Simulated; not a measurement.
Reactions of BrCl$_{3}$Hf, SMILES `[Cl][Hf]([Cl])([Cl])[Br]`.

Program: an electronic-structure code. Geometries: PBE0-D4/def2-TZVP. ΔE: electronic, gas phase. CBS: MP2 limit from def2 TZ/QZ plus the TZ coupled-cluster correction, frozen cores. This one scheme is used for every species. DFT in def2-TZVPP. def2 core potentials past Kr. For Br, Ge, Hf, Se outer-core shells are correlated without core-valence functions, which leaves a few kJ/mol of doubt a bond. Scalar relativity is left out up to krypton. Each species was taken in one conformer, which may not be the lowest.

```json
{"reaction": "`[Cl][Hf]([Cl])([Cl])[Br]` + H–F → `[F][Hf]([Cl])([Cl])[Cl]` + HBr", "HF/CBS(def2) (kJ/mol)": "-25", "PBE-D4 (kJ/mol)": "-24", "B97M-V (kJ/mol)": "-30", "CCSD(T)/CBS(def2) (kJ/mol)": "-10"}
{"reaction": "`[Cl][Hf]([Cl])([Cl])[Br]` + `[CH3][Ge]([CH3])([F])[F]` → `[CH3][Hf]([Cl])([Cl])[Cl]` + `[CH3][Ge]([F])([F])[Br]`", "HF/CBS(def2) (kJ/mol)": "115", "PBE-D4 (kJ/mol)": "108", "B97M-V (kJ/mol)": "111", "CCSD(T)/CBS(def2) (kJ/mol)": "118"}
{"reaction": "`[Cl][Hf]([Cl])([Cl])[Br]` + CH₃OH → `C[O][Hf]([Cl])([Cl])[Cl]` + HBr", "HF/CBS(def2) (kJ/mol)": "1", "PBE-D4 (kJ/mol)": "1", "B97M-V (kJ/mol)": "-1", "CCSD(T)/CBS(def2) (kJ/mol)": "3"}
{"reaction": "`[Cl][Hf]([Cl])([Cl])[Br]` + `C[SeH]` → `C[Se][Hf]([Cl])([Cl])[Cl]` + HBr", "HF/CBS(def2) (kJ/mol)": "87", "PBE-D4 (kJ/mol)": "56", "B97M-V (kJ/mol)": "66", "CCSD(T)/CBS(def2) (kJ/mol)": "59"}
{"reaction": "`[Cl][Hf]([Cl])([Cl])[Br]` + NH₃ → `[NH2][Hf]([Cl])([Cl])[Cl]` + HBr", "HF/CBS(def2) (kJ/mol)": "89", "PBE-D4 (kJ/mol)": "84", "B97M-V (kJ/mol)": "88", "CCSD(T)/CBS(def2) (kJ/mol)": "89"}
{"reaction": "`[Cl][Hf]([Cl])([Cl])[Br]` + `Cl[SiH2][SeH]` → `[Cl][Hf]([Cl])([Cl])[SeH]` + `Cl[SiH2]Br`", "HF/CBS(def2) (kJ/mol)": "32", "PBE-D4 (kJ/mol)": "26", "B97M-V (kJ/mol)": "30", "CCSD(T)/CBS(def2) (kJ/mol)": "26"}
{"reaction": "`[Cl][Hf]([Cl])([Cl])[Br]` + H₂O → `[OH][Hf]([Cl])([Cl])[Cl]` + HBr", "HF/CBS(def2) (kJ/mol)": "13", "PBE-D4 (kJ/mol)": "18", "B97M-V (kJ/mol)": "14", "CCSD(T)/CBS(def2) (kJ/mol)": "22"}
{"reaction": "`[Cl][Hf]([Cl])([Cl])[Br]` + `[F][Ge][SH]` → `[SH][Hf]([Cl])([Cl])[Cl]` + `[F][Ge][Br]`", "HF/CBS(def2) (kJ/mol)": "35", "PBE-D4 (kJ/mol)": "29", "B97M-V (kJ/mol)": "32", "CCSD(T)/CBS(def2) (kJ/mol)": "35"}
{"reaction": "`[Cl][Hf]([Cl])([Cl])[Br]` + H₂S → `[SH][Hf]([Cl])([Cl])[Cl]` + HBr", "HF/CBS(def2) (kJ/mol)": "80", "PBE-D4 (kJ/mol)": "61", "B97M-V (kJ/mol)": "65", "CCSD(T)/CBS(def2) (kJ/mol)": "69"}
```

Largest T1 diagnostic: 0.015, for `[F][Ge][SH]`.

Wall-clock times of runs on species here (2 to 11 atoms): PBE-D4/def2-TZVPP single point (22 runs), 0.2 to 33 s each on 2 to 4 threads; PBE0-D4/def2-TZVPP single point (22 runs), 0.15 to 67 s each on 2 to 4 threads; B97M-V/def2-TZVPP single point (22 runs), 0.45 s to 3.9 min each on 2 to 4 threads; PBE0-D4/def2-TZVP relaxation (22 runs), 0.6 s to 4.8 min each on 2 to 4 threads, plus one NVIDIA H100 GPU for 2 of the runs; CCSD(T)/def2-TZVPP single point (22 runs), 0.25 s to 8.4 min each on 2 to 4 threads, plus one NVIDIA H100 GPU for 2 of the runs; PBE0-D4/def2-TZVP vibrational analysis (20 runs), 0.8 s to 4.7 min each on 2 to 4 threads. They ran on various AMD EPYC, Arm Neoverse and Intel Xeon processors (where recorded). Some hosts and some GPUs were shared, and the program was a development build.
